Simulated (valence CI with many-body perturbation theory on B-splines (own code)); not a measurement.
Results of a calculation; reference values are marked as such.
Sensitivity of CI+MBPT for Tm63+

Method: relativistic CI+MBPT: four valence electrons over a frozen Dirac-Fock core [He], a basis of 6 s, 6 p, 5 d, 3 f, 1 g functions for each j, with the one-electron correlation potential Σ1, the two-electron term Σ2, the three-electron term Σ3, Breit, model QED; selected CI, second order for the rest, scaled by the run's own slope (own B-spline code, finite nucleus).

The last digits are not significant, and no measured levels were compared; by estimate large intervals hold to a few tenths of a per cent, small ones and those within an open d or f shell to about a per cent.

The reference run has the lowest level (2s^2 2p1/2^2) J=0 and an ionisation energy of 15664.6 eV. Its largest variational space holds 9168 state functions.

Levels are named by their leading jj configuration (3d3/2^4 stands for four electrons in 3d with j = 3/2), which in mixed levels can hold well under half, so a name can repeat and another be missing. Letters in brackets count levels of one name in rising energy.

Changed runs:
A. averaging of valence orbitals over low configurations on → off
B. Breit term on → off; QED terms on → off
C. scale of Σ1 1 → 0; scale of Σ2 1 → 0; three-electron term on → off
D. scale of Σ1 1 → 3 (bad on purpose)

Excitation energies of the reference run in cm⁻¹, and shifts in cm⁻¹:

```csv
Level,Reference,A,B,C,D
(2s^2 2p1/2 2p3/2) J=1,8237490,-20,+115088,-1125,+2949
(2s^2 2p1/2 2p3/2) J=2,8382600,-26,+168339,-1155,+2952
(2s 2p1/2^2 2p3/2) J=2,10413600,+109,+150346,+3201,-2243
(2s 2p1/2^2 2p3/2) J=1,11064300,+113,+130874,+5179,-2242
(2s^2 2p3/2^2) J=2,16783700,-20,+251796,-2477,+5836
(2s^2 2p3/2^2) J=0,17243100,+31,+194161,-2641,+5855
(2s 2p1/2 2p3/2^2) J=2 [a],18439800,+83,+248357,+1250,+688
(2s 2p1/2 2p3/2^2) J=3,18785500,+78,+329317,+1783,+687
(2s 2p1/2 2p3/2^2) J=0,19232900,+126,+206161,+1469,+719
(2s 2p1/2 2p3/2^2) J=1 [a],19400900,+90,+241058,+4291,+692
(2s 2p1/2 2p3/2^2) J=2 [b],19479400,+78,+292730,+3897,+694
(2s 2p1/2 2p3/2^2) J=1 [b],19510500,+128,+235740,+2749,+706
Ionisation energy (eV),15664.6,-0.0062,+31.1,-0.34,+1.0
```

Cost: 3 timed runs behind this took 5 to 5.4 s of wall time each, on one thread of Intel Xeon 6975P-C (Granite Rapids). The hosts were shared, so the times are rough.
